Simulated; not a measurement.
Reactions of `CB1CN1[SiH3]`.

Computed with an electronic-structure code on PBE0-D4/def2-TZVP structures; ΔE is electronic, products minus reactants. CCSD(T)/CBS is the MP2 limit (def2-TZVPP, def2-QZVPP) plus CCSD(T) − MP2 in def2-TZVPP, frozen cores. This one scheme is used for every species. For Br, Ga outer-core shells are correlated without core-valence functions, which leaves a few kJ/mol of doubt a bond. Scalar relativity is left out up to krypton. Each species was taken in one conformer, which may not be the lowest.

Order these by ΔE at CCSD(T)/CBS, lowest first. (An estimate is asked.)
A. `CB1CN1[SiH3]` → `C=NB(C)[SiH3]`
B. `CB1CN1[SiH3]` + `[OH][Ga]([OH])[Br]` → `[OH][Ga]([Br])[O][SiH3]` + `CB1CN1`
C. `CB1CN1[SiH3]` + `C=C=N` → `[SiH3]N1BC1` + `C=C=NC`
D. `CB1CN1[SiH3]` + `CC(C)=N` → `CC(C)=N[SiH3]` + `CB1CN1`
E. `CB1CN1[SiH3]` + `F[SiH2]N[SiH3]` → `F[SiH2]N([SiH3])[SiH3]` + `CB1CN1`
F. `CB1CN1[SiH3]` + `CB(C)[SiH3]` → `CCB(C)[SiH3]` + `[SiH3]N1BC1`

B (-6.1 kcal/mol), E (+4.6 kcal/mol), A (+8.2 kcal/mol), D (+11.2 kcal/mol), F (+14.6 kcal/mol), C (+17.5 kcal/mol).

Largest T1 diagnostic: 0.015, for `C=NB(C)[SiH3]`.

Wall-clock times of runs on species here: CCSD(T)/def2-TZVPP single point (14 runs), 2 s to 13 min each. They ran on 2 to 4 threads of various AMD EPYC, Arm Neoverse and Intel Xeon processors, plus one NVIDIA H100 GPU for 2 of the runs. Shared hosts and GPUs; development build.
